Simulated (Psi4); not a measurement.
Someone meant to run HF/6-31G* run with Psi4 on ethylenediamine (C2H8N2), singlet, at a GFN2-xTB geometry.

Here is a job for Psi4.
```
memory 2 GB

molecule mol {
0 1
N     1.803892    0.386268   -0.224428
C     0.556944    0.177002    0.492213
C    -0.554922   -0.184469   -0.491756
N    -1.759348   -0.550724    0.234509
H     2.552318    0.599947    0.425329
H     1.714755    1.170961   -0.862384
H     0.238868    1.053641    1.084956
H     0.696963   -0.659102    1.180802
H    -0.234142   -1.049638   -1.076059
H    -0.702784    0.659142   -1.189946
H    -2.493257   -0.818000   -0.411963
H    -2.096663    0.239043    0.775954
}

set {
  basis 6-31g*
  reference rhf
}

Energy('scf')
print_variables()
```

Output, abridged:

```
Traceback (most recent call last):
  File "psi4", line 375, in <module>
  File "<string>", line 33, in <module>

NameError: name 'Energy' is not defined

Printing out the relevant lines from the Psithon --> Python processed input file:
    H    -2.096663    0.239043    0.775954
    ""","mol")
    core.IO.set_default_namespace("mol")
    core.set_global_option("BASIS", "6-31g*")
    core.set_global_option("REFERENCE", "rhf")
--> Energy('scf')
    print_variables()

!--------------------------------!
!                                !
!  name 'Energy' is not defined  !
!                                !
!--------------------------------!
```

Q: Why isn't this the intended calculation, and what should change?

A: The driver's name is misspelt. The program stops before any SCF cycle: `NameError: name 'Energy' is not defined`. Mend: energy(...).
```diff
-Energy('scf')
+energy('scf')
 print_variables()
```
The mended run converges to -189.26499 Eh.
